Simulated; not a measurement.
Basis sets compared for [Mn(NCS)6]2- (MnC6S6N6²⁻). Charge -2, multiplicity 4. Geometry PBE-D4/def2-SVP. The program on 2 threads of AMD EPYC 7R13 on a shared host and a share (18 GiB) of an NVIDIA H100 80GB HBM3; times are rough, and most runs start from earlier orbitals.

```xyz
19

Mn   -0.0025   -0.0010    0.0000
N     1.5863    0.9856   -0.3774
C     2.5769    1.6068   -0.6121
S     3.9253    2.4513   -0.9317
N    -1.5916   -0.9879    0.3775
C    -2.5814   -1.6102    0.6124
S    -3.9290   -2.4559    0.9323
N     1.0418   -1.5677    0.3090
C     1.6909   -2.5490    0.5038
S     2.5748   -3.8839    0.7688
N    -1.0469    1.5658   -0.3087
C    -1.6927    2.5496   -0.5021
S    -2.5728    3.8874   -0.7653
N    -0.1526   -0.4648   -1.8448
C    -0.2446   -0.7540   -2.9981
S    -0.3703   -1.1476   -4.5674
N     0.1490    0.4634    1.8445
C     0.2511    0.7567    2.9960
S     0.3883    1.1553    4.5631
```

Single mean-field runs in def2-TZVP are fitted with def2-universal-jkfit. A multiply charged anion in the gas phase is held together partly by the finite basis. At PBE-D4/def2-SVP the highest occupied level of the charge -2 quartet lies above zero (up to 0.18 eV). The electron is either unbound and held by the finite basis, or the level is raised by self-interaction error.

| level | functions | energy (Eh) | HOMO (eV) | LUMO (eV) | wall time |
| --- | --- | --- | --- | --- | --- |
| PBE-D4/def2-SVP | 307 | -4094.4514 | 0.18 | 1.26 | 9.5 s |
| PBE0-D4/def2-SVP | 307 | -4094.5586 | -1.01 | 1.70 | 8.1 s |

Q: Estimate the rows for PBE-D4/def2-TZVP, PBE0-D4/def2-TZVP (with forces).

A: 
| level | functions | energy (Eh) | HOMO (eV) | LUMO (eV) | wall time |
| --- | --- | --- | --- | --- | --- |
| PBE-D4/def2-TZVP | 639 | -4096.0714 | -0.19 | 0.93 | 9.6 s |
| PBE0-D4/def2-TZVP (with forces) | 639 | -4096.1709 | -1.31 | 1.52 | 13 s |
